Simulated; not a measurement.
Reactions of C$_{3}$H$_{9}$GaOS, SMILES `C[CH](C)[Ga]([OH])[SH]`.

Calculated with an electronic-structure code (gas phase, PBE0-D4/def2-TZVP geometries, no zero-point term in ΔE). CCSD(T)/CBS is the MP2 limit (def2-TZVPP, def2-QZVPP) plus CCSD(T) − MP2 in def2-TZVPP, frozen cores. This one scheme is used for every species, atoms too. Functionals use def2-TZVPP. No spin–orbit coupling; open shells (•) take unrestricted orbitals. Spin–orbit coupling would lower the free atoms: a little for C, O, S; clearly for Ga. Bonds to Ga, Mg are less sure, by a few kJ/mol each and by 10 to 20 or more in all where they break to atoms, as the def2 sets lack core-valence functions. Scalar relativity is left out up to krypton. One conformer a species, not always the lowest.

| reaction | CCSD(T)/CBS(def2) (eV) |
| --- | --- |
| `C[CH](C)[Ga]([OH])[SH]` + CH₃OH → `C[O][Ga]([OH])[SH]` + `CCC` | ? |
| `C[CH](C)[Ga]([OH])[SH]` + H₂ → `[OH][GaH][SH]` + `CCC` | -0.34 |
| `C[CH](C)[Ga]([OH])[SH]` + `OCCO[SiH3]` → `[OH][Ga]([SH])[O][SiH3]` + `CC(C)CCO` | ? |
| `C[CH](C)[Ga]([OH])[SH]` → `C[CH](C)[Ga][SH]`• + `[OH]`• | 4.83 |
| `C[CH](C)[Ga]([OH])[SH]` + H–F → `[OH][Ga]([F])[SH]` + `CCC` | -0.94 |
| `C[CH](C)[Ga]([OH])[SH]` + `C[N](C)[Mg][OH]` → `C[N](C)[Ga]([OH])[SH]` + `C[CH](C)[Mg][OH]` | 0.34 |
| `C[CH](C)[Ga]([OH])[SH]` + `NB(N)O` → `CC(C)OB(N)N` + `[OH][GaH][SH]` | 0.55 |
| `C[CH](C)[Ga]([OH])[SH]` → `[OH][GaH][SH]` + `C=CC` | ? |
| `C[CH](C)[Ga]([OH])[SH]` → 3 C• + Ga• + 9 H• + O• + S• | 57.17 |
| `C[CH](C)[Ga]([OH])[SH]` + HCl → `[OH][Ga]([SH])[Cl]` + `CCC` | -1.33 |

Q: Fill in the missing values. (Best estimate.)

A: the program gave: `C[CH](C)[Ga]([OH])[SH]` + CH₃OH → `C[O][Ga]([OH])[SH]` + `CCC`: -0.68 eV; `C[CH](C)[Ga]([OH])[SH]` + `OCCO[SiH3]` → `[OH][Ga]([SH])[O][SiH3]` + `CC(C)CCO`: -1.32 eV; `C[CH](C)[Ga]([OH])[SH]` → `[OH][GaH][SH]` + `C=CC`: +1.27 eV.

Largest T1 diagnostic: 0.014, for `[OH][GaH][SH]`.

Wall times of runs on species here (2 to 18 atoms): PBE0-D4/def2-TZVPP single point (21 runs), 0.05 to 13 s each on 2 to 4 threads, plus one NVIDIA H100 GPU for 5 of the runs; PBE0-D4/def2-TZVP vibrational analysis (13 runs), 0.15 s to 11 min each on 2 to 4 threads, plus one NVIDIA H100 GPU for one of the runs. They ran on AMD EPYC 7R13 or Arm Neoverse V1 (where recorded). Some hosts and some GPUs were shared, so the times are rough. The program was a development build.
